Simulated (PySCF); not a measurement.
Atomic charges by several schemes

Species: C₅H₁₀NPS.
SMILES with atom numbers: `[CH3:1][P:2]([CH3:3])(=[S:4])[CH2:5][CH2:6][C:7]#[N:8]` (hydrogens: H9, H10, H11 on C1; H12, H13, H14 on C3; H15, H16 on C5; H17, H18 on C6)

Geometry (GFN2-xTB, Å), atoms numbered from 1 in this order:
```xyz
18
C5H10NPS angstrom
C     -0.7519    1.5690    0.4172
P     -0.5994   -0.2525    0.5736
C     -2.1811   -0.8892   -0.1105
S     -0.1579   -0.8867    2.3528
C      0.6347   -0.7785   -0.7114
C      2.0579   -0.4738   -0.2408
C      2.3724    0.9166   -0.4349
N      2.5962    2.0227   -0.6183
H     -1.5658    1.8890    1.0682
H      0.1715    2.0335    0.7603
H     -0.9548    1.8668   -0.6091
H     -2.1496   -1.9779   -0.0997
H     -2.3533   -0.5296   -1.1225
H     -2.9886   -0.5595    0.5423
H      0.4189   -0.2988   -1.6684
H      0.5107   -1.8603   -0.8225
H      2.1422   -0.7099    0.8284
H      2.7890   -1.0747   -0.7896
```

Density: PBE0/pcSseg-1 (PySCF); schemes: Mulliken, IAO, Hirshfeld and ESP-fitted. Isolated species at its GFN2-xTB geometry (one conformer only).

Problem. What partial charge does each atom carry?

Solution. In e:

```
atom                     environment  Mulliken     IAO  Hirshfeld  ESP-fitted
  C1  sp3 carbon bound to phosphorus    -0.407  -0.653     -0.158      -0.709
  P2  phosphorus bonded to 3 C and S    +0.268  +1.093     +0.361      +0.490
  C3  sp3 carbon bound to phosphorus    -0.415  -0.653     -0.155      -0.815
  S4              sulfur bonded to P    -0.356  -0.628     -0.324      -0.396
  C5  sp3 carbon bound to phosphorus    -0.384  -0.472     -0.099      -0.293
  C6    sp3 carbon next to a nitrile    -0.188  -0.300     -0.044      -0.310
  C7                  nitrile carbon    +0.052  +0.140     +0.092      +0.425
  N8                nitrile nitrogen    -0.255  -0.254     -0.224      -0.483
  H9                 methyl hydrogen    +0.166  +0.172     +0.057      +0.232
 H10                 methyl hydrogen    +0.190  +0.184     +0.050      +0.226
 H11                 methyl hydrogen    +0.144  +0.161     +0.052      +0.242
 H12                 methyl hydrogen    +0.164  +0.172     +0.055      +0.230
 H13                 methyl hydrogen    +0.143  +0.159     +0.052      +0.251
 H14                 methyl hydrogen    +0.167  +0.174     +0.057      +0.268
 H15              methylene hydrogen    +0.164  +0.159     +0.051      +0.165
 H16              methylene hydrogen    +0.173  +0.166     +0.056      +0.166
 H17              methylene hydrogen    +0.196  +0.194     +0.050      +0.142
 H18              methylene hydrogen    +0.179  +0.185     +0.072      +0.169
```

Mean size of the charges over all atoms: ESP-fitted 0.334 e, IAO 0.329 e, Mulliken 0.223 e, Hirshfeld 0.111 e. Each set sums to the total charge, 0, to within 0.001 e. The Mulliken scheme gives each basis function's population to the atom it is centred on and halves the overlap population of two atoms between them. The ESP scheme is a least-squares fit of atom-centred charges to the potential on four shells outside the van der Waals surface, with the total charge fixed.

Lowest charge. The schemes don't all agree: Mulliken C3 (-0.415); IAO C1 and C3 (-0.653); Hirshfeld S4 (-0.324); ESP-fitted C3 (-0.815).

Highest charge. All schemes agree: Mulliken P2 (+0.268); IAO P2 (+1.093); Hirshfeld P2 (+0.361); ESP-fitted P2 (+0.490).

Problem. How many electrons does the IAO scheme count on N8?

Solution. Z − q = 7 − (-0.254) = 7.254.

Problem. Sum the charges by element, for elements with more than one atom.

Solution. 
```tsv
element	atoms	Mulliken	IAO	Hirshfeld	ESP-fitted
C	5	-1.342	-1.938	-0.364	-1.702
H	10	+1.686	+1.726	+0.550	+2.092
```

Problem. How closely do the schemes follow one another over all atoms?

Solution. Correlation coefficient and root-mean-square difference: IAO with Hirshfeld 0.93, 0.286 e; Mulliken with ESP-fitted 0.93, 0.177 e; Mulliken with IAO 0.90, 0.224 e; IAO with ESP-fitted 0.89, 0.190 e; Hirshfeld with ESP-fitted 0.85, 0.269 e; Mulliken with Hirshfeld 0.84, 0.145 e.

The PBE0/pcSseg-1 NMR shielding run behind this (18 atoms in its input) took 2.1 min on one thread (processor not recorded).
